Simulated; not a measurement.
The same atomization along the group B, Al, Ga.

Gas-phase electronic energies from the program, PBE0-D4/def2-TZVP geometries. CBS: MP2 limit from def2 TZ/QZ plus the TZ coupled-cluster correction, frozen cores. This one scheme is used for every species, atoms too. No spin–orbit coupling; open shells (•) take unrestricted orbitals. Spin–orbit coupling would lower the free atoms: a little for Al, B, C; clearly for Ga. Bonds to Ga are less sure, by a few kJ/mol each and by 10 to 20 or more in all where they break to atoms, as the def2 sets lack core-valence functions. Scalar relativity is left out up to krypton. One conformer a species, not always the lowest.

**Question.** Order these by ΔE at CCSD(T)/CBS, lowest first. (Estimate.)
A. `C[CH2][AlH][CH3]` → 3 C• + Al• + 9 H•
B. `CBCC` → 3 C• + B• + 9 H•
C. `C[CH2][GaH][CH3]` → 3 C• + Ga• + 9 H•

**Answer.** C (+47.60 eV), A (+48.32 eV), B (+51.44 eV).

Largest T1 diagnostic: 0.018, for Al•.

For atomizations the MP2-based limit and the directly extrapolated one differ by several kJ/mol either way, and by 10 to 25 for some Ge, Se and Sn compounds, so smaller differences from it don't rank the levels.

Wall-clock times of runs on species here (13 atoms): PBE0-D4/def2-TZVP relaxation (3 runs), 31 to 42 s each; PBE0-D4/def2-TZVP vibrational analysis (3 runs), 2 to 2.7 min each. They ran on 2 to 4 threads of Intel Xeon at 2.8 GHz (where recorded). Some hosts were shared, so the times are rough. The program was a development build.
